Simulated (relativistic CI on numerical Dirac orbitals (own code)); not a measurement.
## Line list: Forbidden lines, Md26+

Method of calculation: Dirac-Coulomb-Breit CI, separate exchange-only KLI orbitals for each configuration, QED by a radiative potential, unscaled Slater integrals (own radial code, finite nucleus).

Configurations in the expansion (outside the closed core [Kr] 4d10 4f14): 5s2.5p6.5d7, 5s2.5p6.5d6.5f, 5s2.5p5.5d8, 5s2.5p4.5d9, 5s2.5p6.5d6.6s, 5s2.5p6.5d6.5g, 5s.5p6.5d8, 5s2.5p6.5d6.6p, 5s2.5p6.5d5.5f.6s, 5s2.5p6.5d5.6s2, 5p6.5d9, 5s2.5p6.5d6.6d, 5s2.5p6.5d5.6p2, 5s2.5p6.5d6.7s, 5s.5p5.5d9, 5s.5p6.5d6.6s2. Levels of other configurations are missing.

```csv
λ vac (Å),Lower,Upper,Type,A (s⁻¹),gf,Branching (%)
74.199,5s2.5p6.5d7 2D_5/2 [3],5s2.5p6.5d6.6s 4P_1/2 [79],E2,3.46e+07,5.72e-05,94.2
74.434,5s2.5p6.5d7 4F_9/2 [1],5s2.5p6.5d6.6s 4P_5/2 [55],E2,1.97e+07,9.80e-05,74.0
74.626,5s2.5p6.5d7 4F_9/2 [1],5s2.5p6.5d6.6s 2F_7/2 [54],E2,3.18e+07,2.12e-04,59.0
75.162,5s2.5p6.5d7 2P_3/2 [2],5s2.5p6.5d6.6s 2P_3/2 [60],E2,3.07e+07,1.04e-04,65.1
75.590,5s2.5p6.5d7 4F_9/2 [1],5s2.5p6.5d6.6s 4F_9/2 [48],E2,1.51e+07,1.30e-04,90.9
75.743,5s2.5p6.5d7 2P_3/2 [2],5s2.5p6.5d6.6s 4P_5/2 [55],E2,3.04e+06,1.57e-05,11.5
75.942,5s2.5p6.5d7 2P_3/2 [2],5s2.5p6.5d6.6s 2F_7/2 [54],E2,6.57e+06,4.55e-05,12.2
76.066,5s2.5p6.5d7 2D_5/2 [3],5s2.5p6.5d6.6s 2P_3/2 [60],E2,1.54e+07,5.35e-05,32.7
76.661,5s2.5p6.5d7 2D_5/2 [3],5s2.5p6.5d6.6s 4P_5/2 [55],E2,3.30e+06,1.74e-05,12.4
76.865,5s2.5p6.5d7 2D_5/2 [3],5s2.5p6.5d6.6s 2F_7/2 [54],E2,1.49e+07,1.06e-04,27.7
77.888,5s2.5p6.5d7 2D_5/2 [3],5s2.5p6.5d6.6s 4F_9/2 [48],E2,1.35e+06,1.23e-05,8.1
465.61,5s2.5p6.5d7 4P_5/2 [7],5s2.5p6.5d7 2D_5/2 [18],M1,3.54e+04,6.90e-06,31.7
469.34,5s2.5p6.5d7 2P_3/2 [2],5s2.5p6.5d7 2D_3/2 [12],M1,9.06e+03,1.20e-06,28.0
506.95,5s2.5p6.5d7 2D_5/2 [3],5s2.5p6.5d7 2D_3/2 [12],M1,2.22e+04,3.42e-06,68.7
520.62,5s2.5p6.5d7 4F_9/2 [1],5s2.5p6.5d7 2F_7/2 [10],M1,4.09e+03,1.33e-06,37.9
525.29,5s2.5p6.5d7 2F_7/2 [10],5s2.5p6.5d7 2D_5/2 [18],M1,1.25e+04,3.10e-06,11.2
531.06,5s2.5p6.5d7 4F_7/2 [4],5s2.5p6.5d7 2G_7/2 [17],M1,2.42e+04,8.18e-06,29.2
545.78,5s2.5p6.5d7 2F_5/2 [11],5s2.5p6.5d7 2D_5/2 [18],M1,3.31e+04,8.87e-06,29.6
550.58,5s2.5p6.5d7 4F_9/2 [1],5s2.5p6.5d7 2H_11/2 [9],M1,4.18e+03,2.28e-06,96.6
569.24,5s2.5p6.5d7 4F_5/2 [13],5s2.5p6.5d7 2D_3/2 [19],M1,1.32e+05,2.57e-05,61.1
584.61,5s2.5p6.5d7 2H_9/2 [5],5s2.5p6.5d7 2G_7/2 [17],M1,3.27e+04,1.34e-05,39.5
592.38,5s2.5p6.5d7 4P_3/2 [14],5s2.5p6.5d7 2D_3/2 [19],M1,6.89e+04,1.45e-05,31.9
599.56,5s2.5p6.5d7 2H_9/2 [5],5s2.5p6.5d7 2H_9/2 [16],M1,4.70e+04,2.54e-05,57.9
618.51,5s2.5p6.5d7 4F_9/2 [1],5s2.5p6.5d7 2H_9/2 [5],M1,4.81e+04,2.76e-05,99.8
619.18,5s2.5p6.5d7 4P_3/2 [6],5s2.5p6.5d7 2P_1/2 [15],M1,2.26e+04,2.60e-06,23.4
620.42,5s2.5p6.5d7 4F_7/2 [4],5s2.5p6.5d7 4F_5/2 [13],M1,1.28e+05,4.42e-05,83.1
624.24,5s2.5p6.5d7 2D_5/2 [3],5s2.5p6.5d7 2F_5/2 [11],M1,1.67e+04,5.86e-06,81.3
649.35,5s2.5p6.5d7 4P_1/2 [8],5s2.5p6.5d7 2P_1/2 [15],M1,7.33e+04,9.26e-06,75.7
653.38,5s2.5p6.5d7 2D_5/2 [3],5s2.5p6.5d7 2F_7/2 [10],M1,6.06e+03,3.10e-06,56.3
669.60,5s2.5p6.5d7 4P_3/2 [6],5s2.5p6.5d7 4P_3/2 [14],M1,6.13e+04,1.65e-05,49.3
678.36,5s2.5p6.5d7 2P_3/2 [2],5s2.5p6.5d7 4P_1/2 [8],M1,5.48e+04,7.56e-06,99.7
680.99,5s2.5p6.5d7 2H_11/2 [9],5s2.5p6.5d7 2H_9/2 [16],M1,2.68e+04,1.87e-05,33.1
684.17,5s2.5p6.5d7 2D_3/2 [12],5s2.5p6.5d7 2D_5/2 [18],M1,2.15e+04,9.07e-06,19.3
690.61,5s2.5p6.5d7 4P_5/2 [7],5s2.5p6.5d7 4P_3/2 [14],M1,5.94e+04,1.70e-05,47.8
692.25,5s2.5p6.5d7 2P_3/2 [2],5s2.5p6.5d7 4P_5/2 [7],M1,2.15e+04,9.28e-06,51.8
692.36,5s2.5p6.5d7 4F_9/2 [1],5s2.5p6.5d7 4F_7/2 [4],M1,7.33e+04,4.21e-05,92.5
701.85,5s2.5p6.5d7 4P_3/2 [6],5s2.5p6.5d7 4F_5/2 [13],M1,1.58e+04,6.98e-06,10.3
710.96,5s2.5p6.5d7 2F_7/2 [10],5s2.5p6.5d7 2G_7/2 [17],M1,1.27e+04,7.72e-06,15.4
714.73,5s2.5p6.5d7 2P_3/2 [2],5s2.5p6.5d7 4P_3/2 [6],M1,3.42e+04,1.05e-05,49.0
724.96,5s2.5p6.5d7 4P_5/2 [7],5s2.5p6.5d7 4F_5/2 [13],M1,8.05e+03,3.80e-06,5.2
733.19,5s2.5p6.5d7 2F_7/2 [10],5s2.5p6.5d7 2H_9/2 [16],M1,6.15e+03,4.95e-06,7.6
749.01,5s2.5p6.5d7 2F_5/2 [11],5s2.5p6.5d7 2G_7/2 [17],M1,1.05e+04,7.08e-06,12.7
777.32,5s2.5p6.5d7 2D_5/2 [3],5s2.5p6.5d7 4P_5/2 [7],M1,1.96e+04,1.06e-05,47.1
805.77,5s2.5p6.5d7 2D_5/2 [3],5s2.5p6.5d7 4P_3/2 [6],M1,3.56e+04,1.39e-05,51.0
948.73,5s2.5p6.5d7 2D_5/2 [3],5s2.5p6.5d7 4F_7/2 [4],M1,5.94e+03,6.42e-06,7.5
```

Terms are leading LS components. Brackets give the number of a level in order of energy, since labels repeat. The list gives strong lines, with weight on those to low levels, among the lowest 200 of 2878 levels, so that lines to higher ones, which can be the strongest, are missing. Levels whose partners in the same complex of configurations lie outside the list can be far off, and so can their lines. Rates are taken at the computed energies, electric ones in the length gauge.

At this charge energies of transitions that change n are usually good to better than 1 %, and those within a shell (Δn = 0) to a few per cent. Terms inside the open d or f shell come out 10 to 20 % too wide with unscaled integrals.

LS names give the leading component of a level, which can be under half, so a name can repeat, a term be missing and a line seem to break the LS rules.

Run time: the run behind this needed 2.6 s of wall time on one thread (processor not recorded).
